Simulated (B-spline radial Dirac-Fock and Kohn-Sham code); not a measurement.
**X-ray form factors of seaborgium in several charge states**

Model: Dirac-Fock orbitals of the configuration average with a finite nucleus. Program: a radial finite-basis atomic code.

Configurations: Sg [Rn] 5f14 6d4 7s2; Sg⁺ [Rn] 5f14 6d3 7s2; Sg²⁺ [Rn] 5f14 6d3 7s1; Sg⁴⁺ [Rn] 5f14 6d2; Sg⁵⁺ [Rn] 5f14 6d1; Sg²⁸⁺ [Xe] 4f14 5d10. The first column is f₀ of Sg, the others are differences from it.

```tsv
s (Å⁻¹)	Sg	Δ Sg⁺	Δ Sg²⁺	Δ Sg⁴⁺	Δ Sg⁵⁺	Δ Sg²⁸⁺
0	106.000	-1.000	-2.000	-4.000	-5.000	-28.000
0.05	104.481	-0.779	-1.580	-3.313	-4.228	-26.660
0.1	100.658	-0.372	-0.751	-1.856	-2.551	-23.372
0.15	95.847	-0.105	-0.144	-0.605	-1.026	-19.436
0.2	90.851	-0.003	+0.098	+0.062	-0.113	-15.634
0.25	85.950	+0.026	+0.126	+0.269	+0.264	-12.215
0.3	81.221	+0.037	+0.086	+0.247	+0.330	-9.221
0.35	76.713	+0.040	+0.042	+0.154	+0.262	-6.661
0.4	72.468	+0.035	+0.011	+0.066	+0.161	-4.534
0.45	68.520	+0.026	-0.005	+0.007	+0.071	-2.830
0.5	64.881	+0.014	-0.012	-0.024	+0.009	-1.519
0.6	58.509	-0.005	-0.011	-0.032	-0.043	+0.106
0.7	53.212	-0.012	-0.004	-0.016	-0.040	+0.761
0.8	48.790	-0.010	0.000	-0.002	-0.022	+0.842
0.9	45.060	-0.005	+0.002	+0.003	-0.007	+0.649
1	41.871	0.000	+0.001	+0.003	+0.001	+0.369
1.1	39.102	+0.003	0.000	+0.001	+0.004	+0.107
1.2	36.653	+0.004	0.000	-0.001	+0.004	-0.094
1.4	32.423	+0.002	-0.001	-0.001	+0.002	-0.290
1.6	28.774	0.000	0.000	+0.001	+0.001	-0.293
```

Values without a named source are computed, but for edge energies of neutral atoms, which are taken from tables.
